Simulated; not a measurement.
Nudged elastic band run: AlH7SeSi2

The input (input.yaml):

```yaml
crystal:
  periodic: [false, false, false]
  atoms:
    - { symbol: Si, position_ang: [-1.475924, 1.205312, -0.218853] }
    - { symbol: Al, position_ang: [-0.848958, -0.368978, 1.560806] }
    - { symbol: Se, position_ang: [1.08243, -1.650517, 1.426539] }
    - { symbol: Si, position_ang: [1.818581, -0.939474, -0.624111] }
    - { symbol: H, position_ang: [-1.314792, 0.598258, -1.580085] }
    - { symbol: H, position_ang: [-2.901591, 1.642292, -0.069591] }
    - { symbol: H, position_ang: [-0.611296, 2.429995, -0.163215] }
    - { symbol: H, position_ang: [-1.681871, -0.597354, 2.893738] }
    - { symbol: H, position_ang: [3.241373, -1.370576, -0.741206] }
    - { symbol: H, position_ang: [1.735757, 0.548021, -0.737313] }
    - { symbol: H, position_ang: [1.02159, -1.55398, -1.726209] }
basis:
  gaussian: { orbitals: def2-SVP }
hamiltonian:
  xc: pbe0
neb:
  order_check: false
  images: 5
  f_tol: 0.05
  max_iterations: 60
  final_atoms:
    - { symbol: Si, position_ang: [-2.31133204, 1.78700105, 0.01187359] }
    - { symbol: Al, position_ang: [-0.5621321, 0.09335057, 0.28171662] }
    - { symbol: Se, position_ang: [1.28878172, 0.22068854, -1.11015279] }
    - { symbol: Si, position_ang: [2.39088864, -1.59253873, -0.23431274] }
    - { symbol: H, position_ang: [-3.65818064, 1.14599248, -0.13372575] }
    - { symbol: H, position_ang: [-2.07649581, 2.65426491, -1.18464331] }
    - { symbol: H, position_ang: [-2.36859501, 2.6717532, 1.22083896] }
    - { symbol: H, position_ang: [-0.59030841, -1.08744397, 1.34891375] }
    - { symbol: H, position_ang: [3.68836675, -1.68867392, -0.96351813] }
    - { symbol: H, position_ang: [1.61160715, -2.84831653, -0.44010743] }
    - { symbol: H, position_ang: [2.65269875, -1.4130786, 1.22361723] }
  initial_path:
    images:
      - { positions_ang: [[-1.475924, 1.205312, -0.218853], [-0.848958, -0.368978, 1.560806], [1.08243, -1.650517, 1.426539], [1.818581, -0.939474, -0.624111], [-1.314792, 0.598258, -1.580085], [-2.901591, 1.642292, -0.069591], [-0.611296, 2.429995, -0.163215], [-1.681871, -0.597354, 2.893738], [3.241373, -1.370576, -0.741206], [1.735757, 0.548021, -0.737313], [1.02159, -1.55398, -1.726209]] }
      - { positions_ang: [[-1.53832833, 1.32840315, -0.2678202], [-0.83259732, -0.28266612, 1.35354983], [1.22667064, -1.12988643, 1.43165058], [1.90375841, -1.00095733, -0.59083003], [-1.63236104, 0.74306206, -1.59777459], [-2.85960083, 1.86696669, 0.07488307], [-0.61860794, 2.18406283, 0.26792177], [-1.67988098, -0.83253509, 2.40164466], [3.31264265, -1.35079237, -0.69615881], [1.66502861, 0.26541573, -1.02881121], [1.11857513, -1.84807412, -1.32775507]] }
      - { positions_ang: [[-1.60073265, 1.45149431, -0.31678739], [-0.81623665, -0.19635423, 1.14629366], [1.37091127, -0.60925586, 1.43676217], [1.98893582, -1.06244067, -0.55754907], [-1.94993008, 0.88786613, -1.61546418], [-2.81761065, 2.09164138, 0.21935714], [-0.62591987, 1.93813065, 0.69905854], [-1.67789097, -1.06771619, 1.90955132], [3.38391229, -1.33100875, -0.65111161], [1.59430022, -0.01718955, -1.32030943], [1.21556027, -2.14216823, -0.92930114]] }
      - { positions_ang: [[-1.66313698, 1.57458546, -0.36575459], [-0.79987597, -0.11004235, 0.93903749], [1.51515191, -0.08862529, 1.44187375], [2.07411323, -1.123924, -0.5242681], [-2.26749912, 1.03267019, -1.63315377], [-2.77562048, 2.31631607, 0.36383122], [-0.63323181, 1.69219848, 1.1301953], [-1.67590095, -1.30289728, 1.41745798], [3.45518194, -1.31122512, -0.60606442], [1.52357184, -0.29979482, -1.61180764], [1.3125454, -2.43626235, -0.53084721]] }
      - { positions_ang: [[-1.879202, 1.64539066, -0.23987853], [-0.72062802, -0.04224471, 0.71993053], [1.43969518, 0.01447932, 0.59119824], [2.17970503, -1.28012891, -0.42761631], [-2.73105962, 1.07044429, -1.13334443], [-2.54257892, 2.42896569, -0.15232696], [-1.21168621, 2.01871672, 1.16040986], [-1.31403677, -1.23107951, 1.3946099], [3.53291021, -1.43704139, -0.72521566], [1.55291694, -1.14930206, -1.2212409], [1.75926318, -2.0952011, 0.05397427]] }
      - { positions_ang: [[-2.09526702, 1.71619585, -0.11400247], [-0.64138006, 0.02555293, 0.50082358], [1.36423845, 0.11758393, -0.25947728], [2.28529684, -1.43633382, -0.33096452], [-3.19462013, 1.10821839, -0.63353509], [-2.30953736, 2.5416153, -0.66848513], [-1.79014061, 2.34523496, 1.19062441], [-0.95217259, -1.15926174, 1.37176182], [3.61063848, -1.56285766, -0.8443669], [1.58226205, -1.99880929, -0.83067417], [2.20598096, -1.75413985, 0.63879575]] }
      - { positions_ang: [[-2.31133204, 1.78700105, 0.01187359], [-0.5621321, 0.09335057, 0.28171662], [1.28878172, 0.22068854, -1.11015279], [2.39088864, -1.59253873, -0.23431274], [-3.65818064, 1.14599248, -0.13372575], [-2.07649581, 2.65426491, -1.18464331], [-2.36859501, 2.6717532, 1.22083896], [-0.59030841, -1.08744397, 1.34891375], [3.68836675, -1.68867392, -0.96351813], [1.61160715, -2.84831653, -0.44010743], [2.65269875, -1.4130786, 1.22361723]] }
```

Launched with:

```bash
$ dft run input.yaml --threads 2 --pin off --max-ram 3072MiB --backend cpu --events-out ev --progress --plain --runs-dir out
```

Output, in part (warnings, iteration lines):

```
NEB end point (image 0): max|allowed force component| = 1.768e-2 eV/Å (the criterion of neb.relax_end_points is 1.000e-2)
NEB end point (image 6): max|allowed force component| = 1.475e-2 eV/Å (the criterion of neb.relax_end_points is 1.000e-2)
NEB iter   1: max|band force component| = 2.797e1 eV/Å  barrier→ = 21.5342 eV  barrier← = 21.5341 eV  Δτ_max = 0.2000 Å  (178 SCF iters)
NEB iter   2: max|band force component| = 1.194e1 eV/Å  barrier→ = 9.8923 eV  barrier← = 9.8923 eV  Δτ_max = 0.2000 Å  (141 SCF iters)
NEB iter   3: max|band force component| = 5.909e0 eV/Å  barrier→ = 5.1692 eV  barrier← = 5.1691 eV  Δτ_max = 0.2000 Å  (132 SCF iters)
NEB iter   4: max|band force component| = 3.424e0 eV/Å  barrier→ = 3.1432 eV  barrier← = 3.1432 eV  Δτ_max = 0.2000 Å  (133 SCF iters)
NEB iter   5: max|band force component| = 2.017e0 eV/Å  barrier→ = 1.8677 eV  barrier← = 1.8677 eV  Δτ_max = 0.2000 Å  (129 SCF iters)
NEB iter   6: max|band force component| = 8.497e-1 eV/Å  barrier→ = 1.4414 eV  barrier← = 1.4413 eV  Δτ_max = 0.1991 Å  (133 SCF iters)
NEB iter   7: max|band force component| = 9.248e-1 eV/Å  barrier→ = 1.3306 eV  barrier← = 1.3305 eV  Δτ_max = 0.1017 Å  (130 SCF iters)
NEB iter   8: max|band force component| = 6.236e-1 eV/Å  barrier→ = 1.2598 eV  barrier← = 1.2597 eV  CI = image 4  Δτ_max = 0.1985 Å  (124 SCF iters)
NEB iter   9: max|band force component| = 8.426e-1 eV/Å  barrier→ = 1.1394 eV  barrier← = 1.1394 eV  CI = image 4  Δτ_max = 0.1001 Å  (125 SCF iters)
NEB iter  10: max|band force component| = 5.952e-1 eV/Å  barrier→ = 0.9967 eV  barrier← = 0.9967 eV  CI = image 4  Δτ_max = 0.2000 Å  (121 SCF iters)
NEB iter  11: max|band force component| = 1.939e0 eV/Å  barrier→ = 0.8267 eV  barrier← = 0.8267 eV  CI = image 3  Δτ_max = 0.2000 Å  (128 SCF iters)
NEB iter  12: max|band force component| = 1.428e0 eV/Å  barrier→ = 1.0184 eV  barrier← = 1.0183 eV  CI = image 4  Δτ_max = 0.2000 Å  (130 SCF iters)
NEB iter  13: max|band force component| = 4.091e-1 eV/Å  barrier→ = 0.8100 eV  barrier← = 0.8100 eV  CI = image 4  Δτ_max = 0.2000 Å  (130 SCF iters)
NEB iter  14: max|band force component| = 3.748e-1 eV/Å  barrier→ = 0.6874 eV  barrier← = 0.6873 eV  CI = image 4  Δτ_max = 0.1998 Å  (133 SCF iters)
NEB iter  15: max|band force component| = 4.559e-1 eV/Å  barrier→ = 0.6827 eV  barrier← = 0.6827 eV  CI = image 4  Δτ_max = 0.1003 Å  (133 SCF iters)
NEB iter  16: max|band force component| = 7.265e-1 eV/Å  barrier→ = 0.6759 eV  barrier← = 0.6759 eV  CI = image 4  Δτ_max = 0.1999 Å  (126 SCF iters)
NEB iter  17: max|band force component| = 1.040e0 eV/Å  barrier→ = 0.6603 eV  barrier← = 0.6603 eV  CI = image 4  Δτ_max = 0.1992 Å  (123 SCF iters)
NEB iter  18: max|band force component| = 9.006e-1 eV/Å  barrier→ = 0.6351 eV  barrier← = 0.6350 eV  CI = image 4  Δτ_max = 0.2000 Å  (123 SCF iters)
NEB iter  19: max|band force component| = 1.051e0 eV/Å  barrier→ = 0.5907 eV  barrier← = 0.5907 eV  CI = image 4  Δτ_max = 0.2000 Å  (125 SCF iters)
NEB iter  20: max|band force component| = 1.309e0 eV/Å  barrier→ = 0.4152 eV  barrier← = 0.4152 eV  CI = image 4  Δτ_max = 0.1998 Å  (123 SCF iters)
NEB iter  21: max|band force component| = 1.427e0 eV/Å  barrier→ = 0.4650 eV  barrier← = 0.4650 eV  CI = image 4  Δτ_max = 0.1996 Å  (130 SCF iters)
NEB iter  22: max|band force component| = 1.063e0 eV/Å  barrier→ = 0.2996 eV  barrier← = 0.2995 eV  CI = image 4  Δτ_max = 0.2000 Å  (120 SCF iters)
NEB iter  23: max|band force component| = 1.046e1 eV/Å  barrier→ = 0.2286 eV  barrier← = 0.2285 eV  CI = image 3  Δτ_max = 0.2000 Å  (125 SCF iters)
NEB iter  24: max|band force component| = 1.646e0 eV/Å  barrier→ = 0.5262 eV  barrier← = 0.5261 eV  CI = image 4  Δτ_max = 0.2000 Å  (122 SCF iters)
NEB iter  25: max|band force component| = 9.295e0 eV/Å  barrier→ = 0.2483 eV  barrier← = 0.2482 eV  CI = image 3  Δτ_max = 0.2000 Å  (127 SCF iters)
NEB iter  26: max|band force component| = 2.369e0 eV/Å  barrier→ = 0.5939 eV  barrier← = 0.5939 eV  CI = image 4  Δτ_max = 0.2000 Å  (129 SCF iters)
NEB iter  27: max|band force component| = 8.362e0 eV/Å  barrier→ = 0.3024 eV  barrier← = 0.3024 eV  CI = image 3  Δτ_max = 0.2000 Å  (128 SCF iters)
NEB iter  28: max|band force component| = 3.220e0 eV/Å  barrier→ = 0.7551 eV  barrier← = 0.7551 eV  CI = image 4  Δτ_max = 0.2000 Å  (123 SCF iters)
NEB iter  29: max|band force component| = 2.631e0 eV/Å  barrier→ = 0.3634 eV  barrier← = 0.3633 eV  CI = image 4  Δτ_max = 0.2000 Å  (129 SCF iters)
NEB iter  30: max|band force component| = 7.467e0 eV/Å  barrier→ = 0.4240 eV  barrier← = 0.4239 eV  CI = image 3  Δτ_max = 0.2000 Å  (127 SCF iters)
NEB iter  31: max|band force component| = 3.049e0 eV/Å  barrier→ = 0.7309 eV  barrier← = 0.7308 eV  CI = image 4  Δτ_max = 0.2000 Å  (128 SCF iters)
NEB iter  32: max|band force component| = 6.412e0 eV/Å  barrier→ = 0.5937 eV  barrier← = 0.5936 eV  CI = image 3  Δτ_max = 0.2000 Å  (126 SCF iters)
NEB iter  33: max|band force component| = 3.673e0 eV/Å  barrier→ = 1.3232 eV  barrier← = 1.3231 eV  CI = image 4  Δτ_max = 0.1998 Å  (127 SCF iters)
NEB iter  34: max|band force component| = 3.819e0 eV/Å  barrier→ = 1.0283 eV  barrier← = 1.0283 eV  CI = image 4  Δτ_max = 0.1998 Å  (128 SCF iters)
NEB iter  35: max|band force component| = 5.884e0 eV/Å  barrier→ = 1.1025 eV  barrier← = 1.1025 eV  CI = image 3  Δτ_max = 0.2000 Å  (125 SCF iters)
NEB iter  36: max|band force component| = 5.050e0 eV/Å  barrier→ = 1.5560 eV  barrier← = 1.5559 eV  CI = image 4  Δτ_max = 0.1986 Å  (121 SCF iters)
NEB iter  37: max|band force component| = 5.356e0 eV/Å  barrier→ = 1.3952 eV  barrier← = 1.3951 eV  CI = image 3  Δτ_max = 0.1999 Å  (122 SCF iters)
NEB iter  38: max|band force component| = 5.224e0 eV/Å  barrier→ = 2.0199 eV  barrier← = 2.0199 eV  CI = image 4  Δτ_max = 0.2000 Å  (126 SCF iters)
NEB iter  39: max|band force component| = 5.797e0 eV/Å  barrier→ = 1.6688 eV  barrier← = 1.6688 eV  CI = image 4  Δτ_max = 0.1974 Å  (125 SCF iters)
NEB iter  40: max|band force component| = 5.298e0 eV/Å  barrier→ = 2.1917 eV  barrier← = 2.1916 eV  CI = image 3  Δτ_max = 0.1955 Å  (124 SCF iters)
NEB iter  41: max|band force component| = 6.852e0 eV/Å  barrier→ = 2.2560 eV  barrier← = 2.2560 eV  CI = image 4  Δτ_max = 0.1989 Å  (127 SCF iters)
NEB iter  42: max|band force component| = 6.575e0 eV/Å  barrier→ = 1.7858 eV  barrier← = 1.7858 eV  CI = image 4  Δτ_max = 0.1995 Å  (121 SCF iters)
NEB iter  43: max|band force component| = 5.970e0 eV/Å  barrier→ = 1.8268 eV  barrier← = 1.8267 eV  CI = image 4  Δτ_max = 0.1915 Å  (127 SCF iters)
NEB iter  44: max|band force component| = 6.206e0 eV/Å  barrier→ = 1.7224 eV  barrier← = 1.7223 eV  CI = image 4  Δτ_max = 0.2000 Å  (122 SCF iters)
NEB iter  45: max|band force component| = 4.535e0 eV/Å  barrier→ = 1.4938 eV  barrier← = 1.4938 eV  CI = image 3  Δτ_max = 0.2000 Å  (122 SCF iters)
NEB iter  46: max|band force component| = 6.186e0 eV/Å  barrier→ = 2.1217 eV  barrier← = 2.1217 eV  CI = image 4  Δτ_max = 0.1987 Å  (133 SCF iters)
NEB iter  47: max|band force component| = 6.663e0 eV/Å  barrier→ = 2.3066 eV  barrier← = 2.3066 eV  CI = image 4  Δτ_max = 0.2000 Å  (125 SCF iters)
NEB iter  48: max|band force component| = 7.012e0 eV/Å  barrier→ = 2.5794 eV  barrier← = 2.5793 eV  CI = image 4  Δτ_max = 0.2000 Å  (129 SCF iters)
NEB iter  49: max|band force component| = 8.124e0 eV/Å  barrier→ = 2.5968 eV  barrier← = 2.5968 eV  CI = image 4  Δτ_max = 0.1995 Å  (126 SCF iters)
NEB iter  50: max|band force component| = 8.821e0 eV/Å  barrier→ = 2.8456 eV  barrier← = 2.8456 eV  CI = image 4  Δτ_max = 0.1947 Å  (126 SCF iters)
NEB iter  51: max|band force component| = 8.353e0 eV/Å  barrier→ = 3.0944 eV  barrier← = 3.0943 eV  CI = image 4  Δτ_max = 0.2000 Å  (130 SCF iters)
NEB iter  52: max|band force component| = 9.322e0 eV/Å  barrier→ = 3.4425 eV  barrier← = 3.4424 eV  CI = image 4  Δτ_max = 0.1994 Å  (134 SCF iters)
NEB iter  53: max|band force component| = 2.817e0 eV/Å  barrier→ = 3.7255 eV  barrier← = 3.7255 eV  CI = image 3  Δτ_max = 0.2000 Å  (131 SCF iters)
NEB iter  54: max|band force component| = 8.469e0 eV/Å  barrier→ = 3.4734 eV  barrier← = 3.4733 eV  CI = image 4  Δτ_max = 0.2000 Å  (131 SCF iters)
NEB iter  55: max|band force component| = 8.251e0 eV/Å  barrier→ = 3.8179 eV  barrier← = 3.8179 eV  CI = image 4  Δτ_max = 0.1911 Å  (134 SCF iters)
NEB iter  56: max|band force component| = 6.910e0 eV/Å  barrier→ = 3.7103 eV  barrier← = 3.7103 eV  CI = image 4  Δτ_max = 0.2000 Å  (131 SCF iters)
NEB iter  57: max|band force component| = 6.093e0 eV/Å  barrier→ = 4.6444 eV  barrier← = 4.6443 eV  CI = image 4  Δτ_max = 0.2000 Å  (139 SCF iters)
NEB iter  58: max|band force component| = 5.061e0 eV/Å  barrier→ = 4.9031 eV  barrier← = 4.9031 eV  CI = image 4  Δτ_max = 0.1970 Å  (132 SCF iters)
NEB iter  59: max|band force component| = 4.790e0 eV/Å  barrier→ = 4.7280 eV  barrier← = 4.7280 eV  CI = image 4  Δτ_max = 0.1985 Å  (161 SCF iters)
NEB iter  60: max|band force component| = 3.135e0 eV/Å  barrier→ = 4.5278 eV  barrier← = 4.5278 eV  CI = image 4  Δτ_max = 0.2000 Å  (140 SCF iters)
Error: NEB band did not converge after 60 iterations: max|band force component| = 3.13e0 eV/Å (threshold 5.0e-2); raise `neb.max_iterations` in a new run, which can start from the last band evaluated (`neb.initial_path`, with `crystal.atoms` and `neb.final_atoms` set to its first and last images), …
```

The run ended unconverged. The band didn't meet its force threshold, so its energies are provisional: the largest band force was still 3.13 eV/Å, and over the last iterations the top moved between 4.53 and 4.90 eV. Neighbouring images lie up to 4.8 Å apart, so the band is torn or far too coarse.

Final band:

```json
{"image": "0", "path coordinate (Å)": "0.00", "energy (eV)": "0.00"}
{"image": "1", "path coordinate (Å)": "4.81", "energy (eV)": "0.14"}
{"image": "2", "path coordinate (Å)": "9.62", "energy (eV)": "0.07"}
{"image": "3", "path coordinate (Å)": "14.44", "energy (eV)": "3.84"}
{"image": "4", "path coordinate (Å)": "17.95", "energy (eV)": "4.53"}
{"image": "5", "path coordinate (Å)": "20.69", "energy (eV)": "0.01"}
{"image": "6", "path coordinate (Å)": "23.42", "energy (eV)": "0.00"}
```

Run time: 24 min on 2 threads of Intel(R) Xeon(R) Platinum 8259CL CPU @ 2.50GHz (Skylake/Cascade Lake), on a shared host, peak memory 0.37 GiB.
